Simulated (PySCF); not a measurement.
C₆H₁₃N₂, charge -1, singlet, geometry from GFN2-xTB (a state made from the parent by changing its charge) (in this run its highest filled SCF level lies above zero, so its values depend strongly on the basis, on diffuse functions most of all); CCSD(T)/STO-3G (PySCF).

The PySCF input:
```python
from pyscf import gto, scf, cc

mol = gto.Mole()
mol.atom = '''
    C     2.762234   -0.402716    0.327655
    C     1.469364    0.401546   -0.007816
    N     1.333191    1.583002   -0.201303
    N     0.375911   -0.685186   -0.082435
    C    -0.997011   -0.237942   -0.053752
    C    -1.214787    0.672279   -1.263522
    C    -1.320278    0.562732    1.226070
    C    -1.931635   -1.462618   -0.132050
    H     2.731073   -0.782079    1.354210
    H     3.627107    0.253137    0.228124
    H     2.873699   -1.249586   -0.352071
    H     0.537286   -1.353866    0.668462
    H    -2.207920    1.121535   -1.251546
    H    -0.429213    1.433654   -1.188451
    H    -1.079953    0.111024   -2.185853
    H    -2.343258    0.940294    1.215705
    H    -0.620694    1.395325    1.262244
    H    -1.182537   -0.057444    2.113726
    H    -1.688861   -2.055882   -1.011845
    H    -2.973219   -1.146413   -0.195924
    H    -1.814546   -2.094104    0.749872
'''
mol.basis = 'sto-3g'
mol.charge = -1
mol.spin = 0
mol.verbose = 4
mol.build()

mf = scf.RHF(mol)
mf.kernel()

mycc = cc.CCSD(mf)
mycc.kernel()
et = mycc.ccsd_t()
print('E(CCSD(T)) = %.10f' % (mycc.e_tot + et))
```

Output, abridged:

```
PySCF version 2.14.0

[INPUT] verbose = 4
[INPUT] num. atoms = 21
[INPUT] num. electrons = 64
[INPUT] charge = -1
[INPUT] spin (= nelec alpha-beta = 2S) = 0
[INPUT] symmetry False subgroup None
[INPUT] Mole.unit = angstrom
[INPUT] Symbol           X                Y                Z      unit          X                Y                Z       unit  Magmom
[...]
nuclear repulsion = 394.314610578183
number of shells = 37
number of NR pGTOs = 159
number of NR cGTOs = 53
basis = sto-3g
ecp = {}

******** <class 'pyscf.scf.hf.RHF'> ********
method = RHF
initial guess = minao
damping factor = 0
level_shift factor = 0
DIIS = <class 'pyscf.scf.diis.CDIIS'>
diis_start_cycle = 1
diis_space = 8
diis_damp = 0
SCF conv_tol = 1e-09
SCF conv_tol_grad = None
SCF max_cycles = 50
direct_scf = True
direct_scf_tol = 1e-13
Set gradient conv threshold to 3.16228e-05
Initial guess from minao.
init E= -340.816902747512
[...]
cycle= 1 E= -339.055094448228  delta_E= 1.76  |g|= 0.731  |ddm|= 5.57
[...]
cycle= 2 E= -339.209512874194  delta_E= -0.154  |g|= 0.499  |ddm|= 1.54
[...]
cycle= 3 E= -339.273446033086  delta_E= -0.0639  |g|= 0.0795  |ddm|= 0.658
[...]
cycle= 4 E= -339.278030919343  delta_E= -0.00458  |g|= 0.0354  |ddm|= 0.176
[...]
cycle= 5 E= -339.27904156949  delta_E= -0.00101  |g|= 0.0132  |ddm|= 0.0993
[...]
cycle= 6 E= -339.279200948675  delta_E= -0.000159  |g|= 0.00315  |ddm|= 0.0461
[...]
cycle= 7 E= -339.279207715674  delta_E= -6.77e-06  |g|= 0.000438  |ddm|= 0.0102
[...]
cycle= 8 E= -339.279207920967  delta_E= -2.05e-07  |g|= 0.000204  |ddm|= 0.00134
[...]
cycle= 9 E= -339.279207988449  delta_E= -6.75e-08  |g|= 0.000113  |ddm|= 0.000798
[...]
cycle= 10 E= -339.279208019437  delta_E= -3.1e-08  |g|= 3.59e-05  |ddm|= 0.00077
[...]
cycle= 11 E= -339.27920802231  delta_E= -2.87e-09  |g|= 6.67e-06  |ddm|= 0.000281
[...]
cycle= 12 E= -339.279208022363  delta_E= -5.22e-11  |g|= 1.24e-06  |ddm|= 3.47e-05
[...]
Extra cycle  E= -339.279208022364  delta_E= -1.25e-12  |g|= 5.84e-07  |ddm|= 2.43e-06
converged SCF energy = -339.279208022364

******** <class 'pyscf.cc.ccsd.CCSD'> ********
CC2 = 0
CCSD nocc = 32, nmo = 53
max_cycle = 50
direct = 0
conv_tol = 1e-07
conv_tol_normt = 1e-05
diis_space = 6
diis_start_cycle = 0
diis_start_energy_diff = 1e+09
Init t2, MP2 energy = -339.697413099159  E_corr(MP2) -0.41820507679514
Init E_corr(CCSD) = -0.418205076795308
cycle = 1  E_corr(CCSD) = -0.489226351544707  dE = -0.0710212747  norm(t1,t2) = 0.0846374
cycle = 2  E_corr(CCSD) = -0.514877075707118  dE = -0.0256507242  norm(t1,t2) = 0.0316673
cycle = 3  E_corr(CCSD) = -0.528563574356108  dE = -0.0136864986  norm(t1,t2) = 0.0152923
cycle = 4  E_corr(CCSD) = -0.530585438232897  dE = -0.00202186388  norm(t1,t2) = 0.00404734
cycle = 5  E_corr(CCSD) = -0.530212364812854  dE = 0.00037307342  norm(t1,t2) = 0.00165503
cycle = 6  E_corr(CCSD) = -0.530158086324917  dE = 5.42784879e-05  norm(t1,t2) = 0.000406785
cycle = 7  E_corr(CCSD) = -0.530134352913219  dE = 2.37334117e-05  norm(t1,t2) = 0.000191529
cycle = 8  E_corr(CCSD) = -0.530131545990668  dE = 2.80692255e-06  norm(t1,t2) = 7.02799e-05
cycle = 9  E_corr(CCSD) = -0.530130816463287  dE = 7.29527382e-07  norm(t1,t2) = 3.08833e-05
cycle = 10  E_corr(CCSD) = -0.530134151202858  dE = -3.33473957e-06  norm(t1,t2) = 1.6342e-05
cycle = 11  E_corr(CCSD) = -0.530134954309314  dE = -8.03106456e-07  norm(t1,t2) = 7.2892e-06
cycle = 12  E_corr(CCSD) = -0.530134834868967  dE = 1.19440347e-07  norm(t1,t2) = 3.38457e-06
cycle = 13  E_corr(CCSD) = -0.53013454420081  dE = 2.90668157e-07  norm(t1,t2) = 1.60204e-06
cycle = 14  E_corr(CCSD) = -0.530134406123066  dE = 1.38077744e-07  norm(t1,t2) = 6.88911e-07
cycle = 15  E_corr(CCSD) = -0.530134354963971  dE = 5.11590948e-08  norm(t1,t2) = 3.02548e-07
CCSD converged
E(CCSD) = -339.8093423773278  E_corr = -0.5301343549639711
CCSD(T) correction = -0.00685852740825088
E(CCSD(T)) = -339.8162009047
```
